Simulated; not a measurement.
Problem. These are the eigenvalues of the occupied orbitals of an atom or ion with whole-number occupations (eV). Method: scalar-relativistic Kohn-Sham, LDA (Slater exchange, Perdew-Wang correlation), spin-unpolarised, spherical densities, point nucleus; computed with a radial shooting solver on a logarithmic mesh with Libxc functionals.

orbital  eigenvalue
1s        -136429.4
2s        -31784.86
2p        -27322.13
3s        -12637.53
3p        -11360.85

Which element is it, and in what charge state? The configuration may be excited.

Solution. Z = 96, curium, charge +80: Cm80+ in [Ne] 3s2 3p4. The list shows which subshells hold electrons but not how many an open one holds; the 1s level, -5013.7 hartree, gives Z - s = 100.1 by -(Z - s)^2/2, which with screening and relativity narrows Z to a few neighbours, and the depths of the outer levels then fix element, charge and occupations together.

Time and hardware: the calculation behind this took 0.08 s of wall time on one thread (processor not recorded).
